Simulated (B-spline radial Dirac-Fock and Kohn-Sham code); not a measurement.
# Form factor and incoherent scattering function of Cl⁻

System: chlorine as Cl⁻, configuration 1s2 2s2 2p6 3s2 3p6, inside a Watson sphere of charge +1 and radius 1.538 Å (a model of the Madelung potential; inside it an electron's potential energy is lowered by 9.4 eV).

Input file task.json (cfg lists n, l and occupation; rrms is the nuclear radius in fm):

```json
{"items": [{
  "Z": 17,
  "q": -1,
  "cfg": [[1, 0, 2], [2, 0, 2], [2, 1, 6], [3, 0, 2], [3, 1, 6]],
  "A": 35,
  "rrms": 3.3654,
  "watson": [1, 1.538],
  "do": ["scatter"],
  "s": [0.0, 0.05, 0.1, 0.15, 0.2, 0.25, 0.3, 0.35, 0.4, 0.45, 0.5, 0.6, 0.7, 0.8, 0.9, 1.0, 1.1, 1.2, 1.4, 1.6, 1.8, 2.0, 2.5, 3.0, 3.5, 4.0, 5.0, 6.0],
  "pz": [0, 0.1, 0.14, 0.19, 0.26, 0.36, 0.5, 0.69, 0.95, 1.3, 1.8, 2.5, 3.4, 4.7, 6.5, 9.0, 12.0, 17.0, 24.0, 32.0, 45.0],
  "hv_scatter": [2000, 5000, 8047.8, 10000, 30000, 50000, 100000, 500000]
}]}
```

Command: `python xray_run.py task.json out`

Level of theory: Dirac-Fock orbitals of the configuration average with a finite nucleus; a B-spline atomic structure program. f₀ is the Fourier transform of the spherical electron density, S the Waller-Hartree incoherent function, and s = sin θ/λ.

```
s (Å⁻¹)      f₀       S
      0  18.000   0.000
   0.05  17.377   0.781
    0.1  15.794   2.515
   0.15  13.850   4.296
    0.2  12.043   5.810
   0.25  10.595   7.064
    0.3   9.519   8.081
   0.35   8.736   8.884
    0.4   8.154   9.523
   0.45   7.694  10.054
    0.5   7.302  10.522
    0.6   6.600  11.366
    0.7   5.921  12.141
    0.8   5.250  12.851
    0.9   4.610  13.484
      1   4.025  14.035
    1.1   3.510  14.506
    1.2   3.071  14.902
    1.4   2.405  15.509
    1.6   1.968  15.934
    1.8   1.686  16.242
      2   1.503  16.479
    2.5   1.240  16.917
      3   1.068  17.235
    3.5   0.915  17.472
      4   0.773  17.642
      5   0.536  17.839
      6   0.367  17.927
```

f₀ starts at the number of electrons, 18, and has fallen to half at s ≈ 0.33 Å⁻¹. The sum of ⟨r²⟩ over the electrons is 35.27 bohr².

Values without a named source are computed, but for edge energies of neutral atoms, which are taken from tables.
